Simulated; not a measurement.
Values are calculated unless marked as measured or tabulated.
The nobelium ion No45+, 57 electrons, occupied as [Kr] 4d10 4f11. Level of theory: scalar-relativistic Kohn-Sham, PBE, spin-polarised, spherical densities, finite nucleus; open shells are filled with parallel spins first (spin-orbit coupling, left out, can overturn this in heavy ions); Fermi nuclear charge, rms radius 5.9 fm (estimated from 0.836 A^(1/3) + 0.57 fm) (a radial shooting solver on a logarithmic mesh with Libxc functionals).

Normalised radial functions P(r) = r R(r), r in bohr:

```
   r/bohr * 4d up, o 4d down (the largest magnitude, 2.1, reaches the edge; | marks zero, & curves that meet)
 0.001845                             &
 0.002081                             &
 0.002346                             &
 0.002645                             &
 0.002982                             &
 0.003362                             &
 0.003791                             &
 0.004274                             &
 0.004819                             &
 0.005434                             &
 0.006127                             &
 0.006908                             &
 0.007788                             &
 0.008781                             &
 0.009901                             &
  0.01116                             |&
  0.01259                             |&
  0.01419                             |&
    0.016                             | &
  0.01804                             | &
  0.02034                             |  &
  0.02293                             |  &
  0.02586                             |   &
  0.02916                             |     &
  0.03287                             |      &
  0.03706                             |       &
  0.04179                             |         &
  0.04712                             |           &
  0.05312                             |             &
   0.0599                             |              &
  0.06753                             |               &
  0.07614                             |                &
  0.08585                             |               &
   0.0968                             |              &
   0.1091                             |           &
   0.1231                             |      &
   0.1387                             |&
   0.1564                        &    |
   0.1764                 &           |
   0.1989           &                 |
   0.2242      &                      |
   0.2528   &                         |
    0.285  &                          |
   0.3214    &                        |
   0.3624       &                     |
   0.4086            &                |
   0.4606                 &           |
   0.5194                     &       |
   0.5856                        &    |
   0.6603                           & |
   0.7444                            &|
   0.8394                             &
   0.9464                             &
```

4d up: eigenvalue -2730.4 eV, 1 radial node at r = 0.142 bohr, <r> = 0.292 bohr, 90 % of the charge inside 0.427 bohr. 4d down: eigenvalue -2724.2 eV, 1 radial node at r = 0.142 bohr, <r> = 0.292 bohr, 90 % of the charge inside 0.427 bohr.

Run time: the run behind this took 0.23 s of wall time on one thread (processor not recorded).
